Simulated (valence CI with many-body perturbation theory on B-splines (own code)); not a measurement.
## E1 line list for Rg105+

Computed by configuration interaction combined with many-body perturbation theory (CI+MBPT): four valence electrons over a frozen Dirac-Fock core [He], a basis of 11 s, 11 p, 10 d, 8 f, 5 g, 2 h functions for each j, with the one-electron correlation potential Σ1 (screened to all orders), the two-electron term Σ2, the three-electron term Σ3, Breit, model QED; selected single and double excitations, second order for the rest, scaled by the run's own slope (own B-spline code, finite nucleus).

No measured spectrum was set against this ion. As an estimate, large intervals hold to a few tenths of a per cent, small ones and those within an open d or f shell to about a per cent. Among the levels kept, up to 1600 cm⁻¹ of a level comes from second order outside the variational space, and about a tenth of that is noise between levels of different J, which matters for small intervals. The start configuration was taken from a lighter ion of the sequence.

Lines 1 to 50 of 591 in falling wavelength, among levels below 43411 eV, chosen from the strongest by gf and those to the six lowest levels. Wavelengths and rates use the calculated energies. Electric multipoles are in the length gauge, E1 and E2 with the static RPA response of the core. Weak lines are less certain than strong ones. Lines between different terms over intervals too small for the method are left out, as are lines whose strength nearly cancels. The highest levels of a list are the least certain.

Levels are named by their leading jj configuration (3d3/2^4 stands for four electrons in 3d with j = 3/2), which in mixed levels can hold well under half, so a name can repeat and another be missing. Letters in brackets count levels of one name in rising energy.

```csv
λ vac (Å),Upper,Lower,A (s⁻¹),S (a.u.)
438.0,(2s^2 2p1/2 4d3/2) J=2,(2s^2 2p1/2 4p3/2) J=2,3.96e+07,8.21e-03
322.6,(2s 2p1/2^2 4p1/2) J=1,(2s 2p1/2^2 4s) J=0,2.14e+08,1.06e-02
308.5,(2s 2p1/2^2 4d3/2) J=2,(2s 2p1/2^2 4p3/2) J=2,1.41e+08,1.02e-02
301.3,(2s 2p1/2^2 4d3/2) J=1,(2s 2p1/2^2 4p3/2) J=1,1.28e+08,5.19e-03
273.1,(2s^2 2p1/2 4d3/2) J=1,(2s^2 2p1/2 4p3/2) J=1,1.67e+08,5.03e-03
226.5,(2s^2 2p1/2 4p1/2) J=1,(2s^2 2p1/2 4s) J=1,1.24e+09,2.13e-02
215.3,(2s^2 2p1/2 4p1/2) J=1,(2s^2 2p1/2 4s) J=0,7.24e+08,1.07e-02
203.6,(2s 2p1/2^2 4p1/2) J=0,(2s 2p1/2^2 4s) J=1,2.60e+09,1.08e-02
197.6,(2s 2p1/2^2 4p1/2) J=1,(2s 2p1/2^2 4s) J=1,1.91e+09,2.18e-02
163.3,(2s 2p1/2^2 3p1/2) J=1,(2s 2p1/2^2 3s) J=0,3.87e+08,2.50e-03
138.5,(2s^2 2p1/2 4p1/2) J=0,(2s^2 2p1/2 4s) J=1,8.40e+09,1.10e-02
136.0,(2s^2 2p1/2 4d3/2) J=2,(2s 2p1/2 2p3/2 3s) J=2 [b],2.62e+08,1.62e-03
131.5,(2s 2p1/2^2 3d3/2) J=1,(2s 2p1/2^2 3p3/2) J=1,3.85e+08,1.29e-03
122.5,(2s 2p1/2 2p3/2 3p1/2) J=3,(2s 2p1/2 2p3/2 3s) J=2 [b],1.25e+09,7.96e-03
120.6,(2s 2p1/2 2p3/2 3p1/2) J=1 [a],(2s 2p1/2 2p3/2 3s) J=1 [a],4.04e+08,1.05e-03
115.3,(2s^2 2p1/2 3d3/2) J=2,(2s^2 2p1/2 3p3/2) J=2,5.86e+08,2.22e-03
115.2,(2s 2p1/2 2p3/2 3p1/2) J=2 [c],(2s 2p1/2 2p3/2 3s) J=1 [c],2.69e+08,1.01e-03
114.1,(2s 2p1/2 2p3/2 3p1/2) J=1 [b],(2s 2p1/2 2p3/2 3s) J=1 [c],1.64e+09,3.59e-03
112.6,(2s 2p1/2 2p3/2 3p1/2) J=2 [a],(2s 2p1/2 2p3/2 3s) J=1 [a],1.22e+09,4.28e-03
111.8,(2s 2p1/2 2p3/2 3p1/2) J=0,(2s 2p1/2 2p3/2 3s) J=1 [c],3.06e+09,2.11e-03
111.1,(2p1/2^2 2p3/2 3p1/2) J=2,(2p1/2^2 2p3/2 3s) J=1,1.83e+09,6.21e-03
110.9,(2s 2p1/2^2 3d3/2) J=2,(2s 2p1/2^2 3p3/2) J=2,7.00e+08,2.35e-03
109.5,(2s 2p1/2 2p3/2 3p1/2) J=2 [c],(2s 2p1/2 2p3/2 3s) J=2 [c],1.56e+09,5.05e-03
108.4,(2s 2p1/2 2p3/2 3p1/2) J=1 [b],(2s 2p1/2 2p3/2 3s) J=2 [c],1.14e+09,2.15e-03
108.1,(2p1/2^2 2p3/2 3p1/2) J=1,(2p1/2^2 2p3/2 3s) J=1,6.98e+08,1.31e-03
95.18,(2s 2p1/2 2p3/2 3p1/2) J=2 [a],(2s 2p1/2 2p3/2 3s) J=3,1.21e+09,2.58e-03
95.00,(2s^2 2p1/2 3d3/2) J=1,(2s^2 2p1/2 3p3/2) J=1,9.60e+08,1.22e-03
92.75,(2s 2p1/2 2p3/2 3p1/2) J=1 [b],(2s 2p1/2 2p3/2 3s) J=0,1.52e+09,1.79e-03
91.58,(2s 2p1/2^2 4f7/2) J=3,(2s 2p1/2^2 4d5/2) J=2,2.35e+10,6.23e-02
90.97,(2p1/2^2 2p3/2 3p1/2) J=2,(2p1/2^2 2p3/2 3s) J=2,3.84e+09,7.13e-03
90.07,(2s 2p1/2 2p3/2 3p1/2) J=2 [c],(2s 2p1/2 2p3/2 3s) J=1 [b],3.12e+09,5.62e-03
88.92,(2p1/2^2 2p3/2 3p1/2) J=1,(2p1/2^2 2p3/2 3s) J=2,6.76e+09,7.03e-03
87.83,(2s^2 2p1/2 3p1/2) J=1,(2s^2 2p1/2 3s) J=1,5.39e+09,5.41e-03
87.18,(2s 2p1/2^2 4f7/2) J=4,(2s 2p1/2^2 4d5/2) J=3,2.86e+10,8.42e-02
86.93,(2s^2 2p1/2 3p1/2) J=1,(2s^2 2p1/2 3s) J=0,2.81e+09,2.73e-03
86.91,(2s^2 2p1/2 4f7/2) J=4,(2s^2 2p1/2 4d5/2) J=3,2.88e+10,8.40e-02
86.65,(2s^2 2p1/2 4f7/2) J=3,(2s^2 2p1/2 4d5/2) J=3,1.39e+09,3.12e-03
86.34,(2s^2 2p1/2 4f7/2) J=3,(2s^2 2p1/2 4d5/2) J=2,2.80e+10,6.22e-02
85.56,(2s 2p1/2^2 4f7/2) J=3,(2s 2p1/2^2 4d5/2) J=3,1.43e+09,3.10e-03
82.61,(2s 2p1/2 2p3/2 3p1/2) J=3,(2s 2p1/2 2p3/2 3s) J=3,4.55e+09,8.86e-03
80.01,(2s 2p1/2 2p3/2 3p1/2) J=1 [a],(2s 2p1/2 2p3/2 3s) J=2 [a],8.79e+09,6.67e-03
76.37,(2s 2p1/2 2p3/2 3p1/2) J=2 [a],(2s 2p1/2 2p3/2 3s) J=2 [a],5.46e+09,6.01e-03
75.11,(2s 2p1/2^2 3p1/2) J=1,(2s 2p1/2^2 3s) J=1,9.39e+09,5.89e-03
74.21,(2s^2 2p3/2 3p1/2) J=2,(2s^2 2p3/2 3s) J=1,6.92e+09,6.98e-03
72.90,(2s^2 2p3/2 3p1/2) J=1,(2s^2 2p3/2 3s) J=1,2.52e+09,1.45e-03
71.16,(2s 2p1/2^2 3p1/2) J=0,(2s 2p1/2^2 3s) J=1,1.61e+10,2.87e-03
67.15,(2s^2 2p3/2 3p1/2) J=2,(2s^2 2p3/2 3s) J=2,9.20e+09,6.88e-03
66.08,(2s^2 2p3/2 3p1/2) J=1,(2s^2 2p3/2 3s) J=2,1.61e+10,6.87e-03
63.64,(2s 2p1/2 2p3/2 3p1/2) J=2 [c],(2s^2 2p1/2 4p3/2) J=2,8.55e+08,5.44e-04
60.36,(2s 2p1/2^2 4d5/2) J=2,(2p1/2^2 2p3/2 3s) J=1,6.73e+09,3.65e-03
```

The run behind this took 1.9 min of wall time on one thread of Arm Neoverse V1. The host was shared, so the time is rough.
